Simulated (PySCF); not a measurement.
A GIAO shielding run with PySCF 2.14 (density fitting, non-relativistic, gas phase) on SMILES O=Cc1ccsc1, C5H4OS:

```
$ OMP_NUM_THREADS=1 python probes_run.py task.json out

{"job": {"kind": "nmr", "xc": "PBE0", "basis": "pcSseg-2"}, "charge": 0, "multiplicity": 1}
O     -2.693768     0.564516     0.451294
C     -1.817558    -0.251402     0.310969
C     -0.409080     0.068580     0.067341
C      0.615479    -0.903911    -0.093835
C      1.835880    -0.342076    -0.308072
S      1.739190     1.365149    -0.313766
C      0.072889     1.350836    -0.030623
H     -2.041522    -1.338036     0.361382
H      0.444054    -1.971953    -0.050994
H      2.783776    -0.834207    -0.462135
H     -0.498919     2.262369     0.054449
```

Hardware: 1 thread of an AMD EPYC 7R43 64-Core, shared host. The job also computes population analyses, field gradients, ring-centre shieldings.

Question: How large is the calculation?

Answer: 58 electrons, 315 basis functions and 871 auxiliary functions.

Question: How long does it take, and how much memory does it need?

Answer: 48 s of wall time, with 15 SCF cycles and 5 response iterations; peak memory 1.2 GiB. Times on a shared host scatter by some tens of per cent.

Question: And these other runs on the same molecule and hardware: GIAO shielding at B97-2/pcSseg-2; GIAO shielding at KT3/pcSseg-2; GIAO shielding at wB97X-D/pcSseg-2?

Answer: B97-2/pcSseg-2: 315 functions, 66 s; KT3/pcSseg-2: 315 functions, 77 s; wB97X-D/pcSseg-2: 315 functions, 73 s.
